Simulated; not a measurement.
Input (RI-MP2/def2-QZVPP):
A basis named .json is the Basis Set Exchange file of that set.

Input:
```yaml
crystal:
  periodic: [false, false, false]
  atoms:
    - {symbol: Nb, position_ang: [0.04696033, -0.06705976, -0.18420326]}
    - {symbol: O, position_ang: [-1.37568317, -0.96807536, 0.15609525]}
    - {symbol: O, position_ang: [-0.43373198, 1.54784782, -0.51969561]}
    - {symbol: F, position_ang: [1.39443864, -0.20985882, 1.16234849]}
basis:
  gaussian:
    orbitals: def2-QZVPP.json
    fitting: {mean_field: def2-universal-jkfit, correlation: def2-QZVPP-RIFIT.json}
magnetization: {spin_polarized: false}
correlation: {method: mp2, electrons: outside_noble_gas}
```

Output:

```
Functional definition: HF
integrals: 0.25 GiB planned
486 factors; integrals over basis functions are off by at most 1.4e0 eV
mean field: 0.63 GiB planned
mean field evaluation 1: about -8306.0166 eV, gradient 8.7e1 eV
mean field evaluation 2: about -8278.6169 eV, gradient 1.6e2 eV
mean field evaluation 4: about -8320.1946 eV, gradient 4.8e0 eV
mean field evaluation 8: about -8320.2386 eV, gradient 1.6e-3 eV
mean field -8320.23858594 eV, -305.7631283732 hartree, gradient 2.3e-6 eV, S^2 0.000000; 0 other end points of the search recorded, 0 dependent functions left out
7 core orbitals not correlated
675 factors; their error is unknown
reference -8320.23858594 eV, -305.7631283732 hartree; 12, 12 occupied and 233, 233 virtual orbitals, 675 factors
second order -27.97461937 eV of doubles, -0.00000000 eV of singles
Total energy: -8348.21320532 eV, -306.7911766733 hartree
```
